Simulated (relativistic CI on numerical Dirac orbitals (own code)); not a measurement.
## What each ingredient does to the levels of Cf69+

Base calculation: Dirac-Coulomb-Breit CI, separate exchange-only KLI orbitals for each configuration, a model potential for QED, unscaled Slater integrals.

CI space (outside the closed core [Ar]): 3d¹⁰4s, 3d¹⁰4p, 3d¹⁰4d, 3d¹⁰4f, 3d¹⁰5s, 3d¹⁰5p, 3d¹⁰5d, 3d¹⁰5f, 3d¹⁰5g, 3d⁹4p², 3d⁹4s², 3d⁸4s4p², 3d¹⁰6s, 3d⁹4p4d, 3d¹⁰6p, 3d¹⁰6d, 3d⁹4s4p, 3d⁹4p4f, 3d¹⁰6f, 3d⁸4s4d², 3d⁹4d², 3d⁸4s4f², 3d¹⁰7s, 3d⁹4d4f, 3d⁹4s4d, 3d⁹4f², 3d¹⁰8s, 3d⁹4s4f, 3d⁸4s²4p, 3d⁹4s5s, 3d⁸4s²4d, 3d⁹4s5p, 3d⁸4s²4f, 3d⁸4s4p4d, 3d⁹4s5d, 3d⁹4s5f. Levels of other configurations are missing.

Variants: (1) P86 correlation estimate; (2) QED terms removed. Shifts of the energy above 3d¹⁰4s ²S1/2, in eV, for the lowest level and the first level of each name with at least 55 % of one term (blank where a level changes its place among those of its configuration and J or its character, or is not in the variant):

```csv
Level,Base,Δ(1),Δ(2)
3d¹⁰4s ²S1/2,0.00,0.00,0.00
3d¹⁰4p ²P°1/2,166.97,+0.08,+3.99
3d¹⁰4p ²P°3/2,623.44,+0.08,+3.90
3d¹⁰4d ²D3/2,857.02,+0.21,+4.95
3d¹⁰4d ²D5/2,948.05,+0.21,+4.76
3d¹⁰4f ²F°5/2,1190.51,-0.46,+4.97
3d¹⁰4f ²F°7/2,1218.50,-0.46,+4.88
3d¹⁰5s ²S1/2,2198.27,-0.14,+2.53
3d¹⁰5p ²P°1/2,2279.19,-0.09,+4.41
3d¹⁰5p ²P°3/2,2496.91,-0.09,+4.36
3d¹⁰5d ²D3/2,2609.95,-0.04,+4.87
3d¹⁰5d ²D5/2,2654.80,-0.04,+4.77
3d¹⁰5f ²F°5/2,2763.66,-0.39,+4.88
3d¹⁰5f ²F°7/2,2779.20,-0.39,+4.84
3d¹⁰5g ²G7/2,2839.11,+0.51,+4.83
3d¹⁰5g ²G9/2,2846.13,+0.51,+4.81
3d⁹4s² ²D5/2,3067.76,+1.57,-4.95
3d¹⁰6s ²S1/2,3302.73,+0.09,+3.56
3d⁹4s² ²D3/2,3321.41,+1.57,-5.50
3d¹⁰6p ²P°1/2,3347.92,+0.08,+4.59
3d⁹4s4p ⁴F°3/2,3465.88,+1.64,-1.53
3d¹⁰6p ²P°3/2,3468.67,+0.08,+4.55
```

At this charge energies of transitions that change n are usually good to better than 1 %, and those within a shell (Δn = 0) to a few per cent.

Ionisation energy from the two ground configurations alone: base 5525.02 eV; QED terms removed 5529.89 eV. The NIST ASD value (theoretical) is 5520 eV.

LS names give the leading component of a level, which can be under half, so a name can repeat, a term be missing and a line seem to break the LS rules.

Timing: 3 timed runs behind this took 2.8 to 4.7 s of wall time each, on one thread (processor not recorded).
